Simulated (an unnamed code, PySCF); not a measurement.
Donor–acceptor adduct: BFH2 (SMILES BF) (first 4 atoms) with H2O (SMILES O); geometry from B3LYP-D3(BJ)/def2-TZVP, rigid monomers moved along the line of their centres of mass till B1···O5 is 2.46 Å.
(charge 0, multiplicity 1):
```xyz
7

B     -0.3208     0.5431     1.3224
F     -0.5859    -0.6921     0.7760
H      0.7139     1.0478     0.9814
H     -1.2811     1.2327     1.5314
O      0.2948     0.1799     3.6779
H      1.0396    -0.4376     3.6518
H     -0.4532    -0.2980     4.0636
```

Interaction energies are E(AB) − E(A) − E(B) at the monomers' geometry in the complex; basis-set methods are counterpoise corrected.

The values were computed with the unnamed code with Gaussian orbitals; PySCF for the dispersion terms. Values without a source in brackets are computed.

Problem. What interaction energy does B3LYP-D4/def2-TZVPPD give?

Solution. -8.8 kcal/mol

Problem. What is the computed interaction energy (HF/aug-cc-pVDZ)?

Solution. -6.8 kcal/mol

Problem. Predict the interaction energy from r2SCAN/def2-TZVPPD.

Solution. -9.8 kcal/mol
